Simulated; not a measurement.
A set of 12 reactions (ligand exchange), with CCSD(T)/CBS values in kJ/mol:

```
                                                                              reaction      ΔE
                          `C[SiH]([AlH2])[SiH3]` + HCl → `[AlH2][SiH]([SiH3])Cl` + CH₄  -101.5
                       `C[O][Al]([CH3])[Cl]` + CH₃NH₂ → `C[NH][Al]([CH3])[Cl]` + CH₃OH    44.7
                `C[O][Al]([NH2])[SH]` + `O[SiH3]` → `[NH2][Al]([SH])[O][SiH3]` + CH₃OH   -31.1
                      `C=CC#[C][GaH2]` + `[SiH3][SeH]` → `[SiH3][Se][GaH2]` + `C#CC=C`   -76.0
`OB(F)N[SiH3]` + `[OH][In]([Cl])[O][SiH3]` → `[SiH3][O][In]([Cl])[O][SiH3]` + `NB(O)F`   -45.5
                              `N[SiH2][CH2][GaH2]` + HCl → `Cl[SiH2][CH2][GaH2]` + NH₃   -66.3
                                     `C=C[Si](N)(F)Cl` + NH₃ → `C=C[Si](N)(N)Cl` + H–F    79.6
                                  `C=[C](C)[Zn][OH]` + CH₃OH → `C[O][Zn][OH]` + `C=CC`   -39.9
          `C[SiH]([AlH2])[SiH3]` + `[AlH2][SH]` → `C[SiH]([SiH3])[S][AlH2]` + `[AlH3]`   -63.0
                                    `C[SiH2][Zn][F]` + HCl → `[F][Zn][Cl]` + `C[SiH3]`   -90.3
                                     `OB(F)N[SiH3]` + `CNC` → `CN(C)B(O)F` + `N[SiH3]`     5.6
               `C[SiH]([AlH2])[GaH2]` + `N[SiH3]` → `C[SiH]([AlH2])N[SiH3]` + `[GaH3]`   -38.0
```

Computed with an electronic-structure code on PBE0-D4/def2-TZVP structures; ΔE is electronic, products minus reactants. CCSD(T)/CBS adds triple-zeta CCSD(T) − MP2 to the extrapolated MP2 energy (def2 sets, frozen cores). This one scheme is used for every species. DFT in def2-TZVPP. B3LYP here is the variant with VWN-RPA as its local correlation; programs differ in this. Elements past krypton have def2 core potentials. For Ga, In, Se outer-core shells are correlated without core-valence functions, which leaves a few kJ/mol of doubt a bond. Scalar relativity is left out up to krypton. One conformer a species, not always the lowest. Close contacts that the SMILES don't draw, and that count in the energies: Ga···Cl 2.78 Å in `Cl[SiH2][CH2][GaH2]`; H···Al 1.96 Å in `C[SiH]([SiH3])[S][AlH2]`; H···Al 2.00 Å in `C[SiH]([AlH2])N[SiH3]`.

(1) Give the mean, mean absolute and largest difference (level minus CCSD(T)/CBS, kJ/mol) for: PBE-D4, PBE0-D4, ωB97X-V, ωB97M-V, PBE, PBE0, B3LYP, HF/def2-TZVPP, SCS-MP2/def2-TZVPP, CCSD/def2-TZVPP, HF/def2-QZVPP, SCS-MP2/def2-QZVPP, HF/CBS(def2), CCSD/CBS(def2). (An estimate is asked.)

The largest T1 diagnostic in the set is 0.017, for `C[O][Zn][OH]` (customary mark 0.02).

CCSD(T)/CBS is a level of theory with its own doubt, and the functionals carry their triple-zeta basis error, so these figures describe this set and don't rank the functionals.

Results:

(1) The calculation gave: 
| level | mean | mean absolute | largest |
| --- | --- | --- | --- |
| PBE-D4 | 5.2 | 6.8 | 28.0 |
| PBE0-D4 | 2.5 | 3.9 | 15.3 |
| ωB97X-V | 1.2 | 2.3 | -6.2 |
| ωB97M-V | 0.8 | 3.6 | -9.2 |
| PBE | 7.1 | 7.6 | 26.3 |
| PBE0 | 4.1 | 4.5 | 13.7 |
| B3LYP | 5.3 | 6.5 | 16.9 |
| HF/def2-TZVPP | -1.4 | 12.7 | -34.1 |
| SCS-MP2/def2-TZVPP | 0.2 | 2.8 | 7.2 |
| CCSD/def2-TZVPP | 2.2 | 3.1 | 8.4 |
| HF/def2-QZVPP | -2.3 | 14.0 | -38.8 |
| SCS-MP2/def2-QZVPP | -1.4 | 3.4 | -7.0 |
| HF/CBS(def2) | -2.4 | 14.2 | -39.5 |
| CCSD/CBS(def2) | -0.1 | 2.0 | -4.5 |

Wall-clock times of runs on species here (2 to 15 atoms): PBE-D4/def2-TZVPP single point (40 runs), 0.2 to 17 s each on 2 to 4 threads, plus one NVIDIA H100 GPU for 3 of the runs; B97M-V/def2-TZVPP single point (36 runs), 0.45 to 31 s each on 2 to 4 threads, plus one NVIDIA H100 GPU for one of the runs; wB97M-V/def2-TZVPP single point (40 runs), 0.55 to 50 s each on 2 to 4 threads, plus one NVIDIA H100 GPU for 3 of the runs; CCSD(T)/def2-QZVPP single point (9 runs), 0.75 to 87 s each on 2 to 4 threads; MP2/def2-QZVPP single point (26 runs), 4.3 to 42 s each on 2 to 4 threads, plus one NVIDIA H100 GPU for 4 of the runs; PBE0-D4/def2-TZVP vibrational analysis (35 runs), 1.2 s to 4.5 min each on 2 to 4 threads, plus one NVIDIA H100 GPU for one of the runs. They ran on various AMD EPYC, Arm Neoverse and Intel Xeon processors (where recorded). Some hosts and some GPUs were shared, and the program was a development build.
